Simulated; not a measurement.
Species: Sg IV. Configuration: [Rn] 5f13.5 6d3 7s0.5 (fractional occupations, a model configuration). Calculated with a radial shooting solver on a logarithmic mesh with Libxc functionals: Dirac Kohn-Sham, BLYP, spin-unpolarised, spherical densities, point nucleus; open shells fill j = l - 1/2 first.

Radial electron density D(r) = 4 pi r^2 rho(r):

```
   r/bohr * D(r) (the largest magnitude, 211, reaches the edge; | marks zero)
0.0008803 |           *
 0.001025 |             *
 0.001203 |                *
   0.0014 |                   *
  0.00163 |                      *
 0.001913 |                         *
 0.002227 |                             *
 0.002592 |                                *
 0.003018 |                                    *
 0.003542 |                                       *
 0.004123 |                                          *
   0.0048 |                                             *
 0.005632 |                                              *
 0.006557 |                                              *
 0.007634 |                                              *
 0.008887 |                                            *
  0.01043 |                                          *
  0.01214 |                                        *
  0.01413 |                                       *
  0.01659 |                                        *
  0.01931 |                                          *
  0.02248 |                                              *
  0.02617 |                                                  *
  0.03071 |                                                      *
  0.03575 |                                                      *
  0.04162 |                                                   *
  0.04884 |                                               *
  0.05686 |                                            *
  0.06619 |                                             *
  0.07706 |                                                  *
  0.09043 |                                                      *
   0.1053 |                                                     *
   0.1226 |                                               *
   0.1438 |                                       *
   0.1674 |                                    *
   0.1949 |                                       *
   0.2269 |                                         *
   0.2663 |                                      *
     0.31 |                              *
   0.3609 |                    *
   0.4235 |                *
    0.493 |               *
    0.574 |               *
   0.6682 |             *
   0.7841 |          *
   0.9128 |       *
    1.063 |     *
    1.247 |   *
    1.452 |  *
     1.69 | *
    1.968 |*
    2.309 |*
    2.688 *
    3.129 *
    3.672 *
    4.275 *
    4.977 *
    5.794 *
    6.799 *
```

D(r) has 5 maxima, at r = 0.00640, 0.0338, 0.0964, 0.231, 0.526 bohr, and minima at 0.0146, 0.0592, 0.167, 0.466 bohr, inside which lie 2.18, 10.63, 30.30, 63.77 electrons.

Timing: the run behind this needed 0.18 s (wall time) on one thread (processor not recorded).
